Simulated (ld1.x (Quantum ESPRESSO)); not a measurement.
Cr (Z = 24): RRKJ pseudisation with LDA (PZ), scalar-relativistic reference atom.

* Element: Cr (Z = 24)
* Generator: ld1.x (Quantum ESPRESSO) 7.5
* Type: norm-conserving RRKJ (Kleinman–Bylander form)
* Functional: LDA (PZ)
* Relativity: scalar-relativistic
* Frozen core: [Ar]
* Valence charge: 6
* Reference configuration: 3d5 4s1 4p0
* Partial waves: 4s (bound): rc 2.05 bohr; 4p (bound, empty): rc 2.65 bohr; 3d (bound): rc 2.00 bohr
* Local potential: all-electron potential smoothed inside 2.15 bohr (lloc = -1)
* Core correction: Bessel-smoothed model core inside 1.25 bohr

All-electron outer shells of the reference configuration (LDA (PZ), scalar-relativistic, ld1.x):

```tsv
shell	level (eV)	outermost node (bohr)	outermost maximum (bohr)
3s	-73.56	0.36	0.78
3p	-45.35	0.33	0.80
4s	-4.20	1.12	2.74
3d	-3.13	–	0.84
4p	-1.08	1.25	3.85
```

Does the generator finish with these settings?

No. ld1.x (Quantum ESPRESSO) 7.5 stopped with "compute_chi: n is too large": the Bessel-function wave could not be built (negative determinant in compute_phi), and the routine for χ then failed on it.

Timing: the run behind this lasted 0.09 s of wall time on one thread (processor not recorded).
